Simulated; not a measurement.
A set of 12 reactions (ligand exchange), with CCSD(T)/CBS values in kJ/mol:

| reaction | ΔE |
| --- | --- |
| `NC[SiH2]O` + CH₃NH₂ → `CN[SiH2]CN` + H₂O | 43.6 |
| `S[SiH2][SeH]` + `OCS` → `SCO[SiH2]S` + H₂Se | -43.9 |
| `BC(F)CCl` + `FC1N[SiH2]1` → `BN1[SiH2]C1F` + `FCCCl` | -142.8 |
| `O[SiH](O)Br` + CH₃NH₂ → `CN[SiH](O)Br` + H₂O | 39.7 |
| `BCBS` + `O[SiH3]` → `[SiH3]OBS` + `BC` | -99.2 |
| `CB(F)I` + H–F → `FB(F)I` + CH₄ | -125.0 |
| `NC#C[O][GeH3]` + CH₃OH → `C[O][GeH3]` + `NC#CO` | 10.6 |
| `C[SiH](F)F` + `N[SiH](Cl)Cl` → `C[SiH](F)N[SiH](Cl)Cl` + H–F | 75.5 |
| `[NH2][Hf]([NH2])([F])[F]` + H–F → `[NH2][Hf]([F])([F])[F]` + NH₃ | -110.7 |
| `[F][Ga]([Br])[Br]` + H–F → `[F][Ga]([F])[Br]` + HBr | 53.3 |
| `CBC(F)S` + HI → `CBI` + `FCS` | -67.4 |
| `C[O][GeH]([F])[O]C` + `CCO` → `CC[O][GeH]([O]C)[O]C` + H–F | 25.9 |

Computed with an electronic-structure code on PBE0-D4/def2-TZVP structures; ΔE is electronic, products minus reactants. CCSD(T)/CBS adds triple-zeta CCSD(T) − MP2 to the extrapolated MP2 energy (def2 sets, frozen cores). This one scheme is used for every species. DFT in def2-TZVPP. B3LYP here is the variant with VWN-RPA as its local correlation; programs differ in this. Elements past krypton have def2 core potentials. For Br, Ga, Ge, Hf, I, Se outer-core shells are correlated without core-valence functions, which leaves a few kJ/mol of doubt a bond. Scalar relativity is left out up to krypton. One conformer a species, not always the lowest. Close contacts that the SMILES don't draw, and that count in the energies: S···B 2.17 Å in `CBC(F)S`.

Question: Give the mean, mean absolute and largest difference (level minus CCSD(T)/CBS, kJ/mol) for: PBE-D4, r2SCAN-D4, PBE0-D4, B3LYP-D4, PBE0, B3LYP, HF/def2-TZVPP, MP2/def2-TZVPP, CCSD/def2-TZVPP, CCSD(T)/def2-TZVPP, MP2/def2-QZVPP, SCS-MP2/def2-QZVPP, HF/CBS(def2), MP2/CBS(def2). (An estimate is asked.)

Answer: The calculation gave: 
| level | mean | mean absolute | largest |
| --- | --- | --- | --- |
| PBE-D4 | 2.1 | 4.9 | 15.8 |
| r2SCAN-D4 | 0.9 | 6.7 | -12.7 |
| PBE0-D4 | 1.9 | 3.5 | 10.2 |
| B3LYP-D4 | -1.9 | 5.5 | -11.1 |
| PBE0 | 3.6 | 6.2 | 14.0 |
| B3LYP | 0.8 | 9.8 | 20.5 |
| HF/def2-TZVPP | -2.1 | 15.5 | -27.4 |
| MP2/def2-TZVPP | -1.1 | 2.1 | -5.6 |
| CCSD/def2-TZVPP | -1.0 | 3.7 | -8.0 |
| CCSD(T)/def2-TZVPP | -1.1 | 2.8 | -7.1 |
| MP2/def2-QZVPP | -0.6 | 1.4 | -3.5 |
| SCS-MP2/def2-QZVPP | -1.3 | 3.8 | -6.7 |
| HF/CBS(def2) | -2.5 | 16.5 | -28.2 |
| MP2/CBS(def2) | 0.0 | 2.5 | 4.5 |

The largest T1 diagnostic in the set is 0.016, for `[NH2][Hf]([F])([F])[F]` (customary mark 0.02).

CCSD(T)/CBS is a level of theory with its own doubt, and the functionals carry their triple-zeta basis error, so these figures describe this set and don't rank the functionals.

Wall-clock times of runs on species here (2 to 20 atoms): PBE-D4/def2-TZVPP single point (42 runs), 0.2 to 12 s each on 2 to 6 threads, plus one NVIDIA H100 GPU for 3 of the runs; r2SCAN-D4/def2-TZVPP single point (42 runs), 0.45 to 15 s each on 2 to 6 threads, plus one NVIDIA H100 GPU for 3 of the runs; MP2/def2-QZVPP single point (30 runs), 4.3 to 55 s each on 2 to 6 threads, plus one NVIDIA H100 GPU for 5 of the runs; PBE0-D4/def2-TZVP vibrational analysis (32 runs), 0.8 s to 5.5 min each on 2 to 4 threads. They ran on various AMD EPYC, Arm Neoverse and Intel Xeon processors (where recorded). Some hosts and some GPUs were shared, and the program was a development build.
